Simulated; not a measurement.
All-electron atom: Cm II in [Rn] 5f7 7s2 (the NIST ground configuration).

Method: non-relativistic Kohn-Sham, r2SCAN, spin-polarised, spherical densities, point nucleus; open shells are filled with parallel spins first (spin-orbit coupling, left out, can overturn this in heavy ions); meta-GGA in the generalised Kohn-Sham scheme; relativity is left out, which matters for an element this heavy; computed with a radial shooting solver on a logarithmic mesh with Libxc functionals.

Energy parts (eV):
total: -772735.77
kinetic: 772587.70
electron-nucleus: -1832163.70
Hartree: 299555.73
exchange-correlation: -12715.50

Orbitals (lengths in bohr, moments of r in powers of bohr; r(max) is where P^2 peaks; r(90%) holds 90 % of the orbital's charge):
| orbital | occ. | eigenvalue (eV) | r(90%) | <r> | <r^2> | r(max) |
|---|---|---|---|---|---|---|
| 1s up | 1 | -109861.1 | 0.0280 | 0.01575 | 0.0003313 | 0.01046 |
| 1s down | 1 | -109861.1 | 0.0280 | 0.01575 | 0.0003313 | 0.01046 |
| 2s up | 1 | -19262.22 | 0.101 | 0.06580 | 0.005070 | 0.05650 |
| 2s down | 1 | -19262.18 | 0.101 | 0.06580 | 0.005070 | 0.05650 |
| 2p up | 3 | -18656.98 | 0.0894 | 0.05547 | 0.003720 | 0.04372 |
| 2p down | 3 | -18656.96 | 0.0894 | 0.05547 | 0.003720 | 0.04372 |
| 3s up | 1 | -4941.934 | 0.238 | 0.1632 | 0.03033 | 0.1522 |
| 3s down | 1 | -4940.114 | 0.238 | 0.1632 | 0.03033 | 0.1522 |
| 3p up | 3 | -4643.822 | 0.230 | 0.1547 | 0.02763 | 0.1425 |
| 3p down | 3 | -4642.187 | 0.230 | 0.1546 | 0.02762 | 0.1425 |
| 3d up | 5 | -4087.504 | 0.206 | 0.1338 | 0.02083 | 0.1110 |
| 3d down | 5 | -4086.369 | 0.206 | 0.1338 | 0.02083 | 0.1110 |
| 4s up | 1 | -1289.102 | 0.490 | 0.3451 | 0.1339 | 0.3299 |
| 4s down | 1 | -1288.866 | 0.490 | 0.3451 | 0.1339 | 0.3300 |
| 4p up | 3 | -1148.667 | 0.494 | 0.3439 | 0.1339 | 0.3263 |
| 4p down | 3 | -1148.342 | 0.494 | 0.3439 | 0.1339 | 0.3264 |
| 4d up | 5 | -886.8162 | 0.498 | 0.3388 | 0.1317 | 0.3134 |
| 4d down | 5 | -886.2469 | 0.498 | 0.3388 | 0.1316 | 0.3135 |
| 4f up | 7 | -523.8175 | 0.495 | 0.3226 | 0.1209 | 0.2642 |
| 4f down | 7 | -522.6097 | 0.495 | 0.3225 | 0.1208 | 0.2644 |
| 5s up | 1 | -294.6115 | 0.994 | 0.7073 | 0.5578 | 0.6730 |
| 5s down | 1 | -289.1207 | 0.990 | 0.7042 | 0.5531 | 0.6706 |
| 5p up | 3 | -238.6241 | 1.04 | 0.7345 | 0.6041 | 0.6913 |
| 5p down | 3 | -232.8194 | 1.04 | 0.7311 | 0.5989 | 0.6885 |
| 5d up | 5 | -139.9471 | 1.17 | 0.8072 | 0.7380 | 0.7358 |
| 5d down | 5 | -133.6063 | 1.17 | 0.8042 | 0.7337 | 0.7322 |
| 5f up | 7 | -25.7856 | 1.71 | 1.098 | 1.437 | 0.8733 |
| 6s up | 1 | -50.4629 | 2.21 | 1.559 | 2.709 | 1.429 |
| 6s down | 1 | -47.1181 | 2.28 | 1.604 | 2.867 | 1.454 |
| 6p up | 3 | -34.2316 | 2.49 | 1.735 | 3.378 | 1.555 |
| 6p down | 3 | -31.7193 | 2.58 | 1.792 | 3.604 | 1.589 |
| 7s up | 1 | -9.3713 | 5.65 | 3.978 | 17.56 | 3.582 |
| 7s down | 1 | -8.9248 | 5.87 | 4.139 | 19.00 | 3.726 |

The highest occupied level is 7s down at -8.925 eV. Summed over all electrons, <r^2> = 89.77 bohr^2, which gives a Langevin (diamagnetic) susceptibility term of -71.1 x 10^-6 cm^3/mol. The density falls to 0.001 e/bohr^3 at r = 5.22 bohr. The spin density at the nucleus is 2.115 e/bohr^3 (1s 0.007, 2s -0.397, 3s -2.124, 4s 1.529, 5s -7.914, 6s 9.802, 7s 1.213). Spin moment in Bohr magnetons: 7.

Empty levels of this run are not shown, since the potential may be unsettled where no density lies.

Timing: the calculation behind this took 0.74 s (wall time) on one thread (processor not recorded).
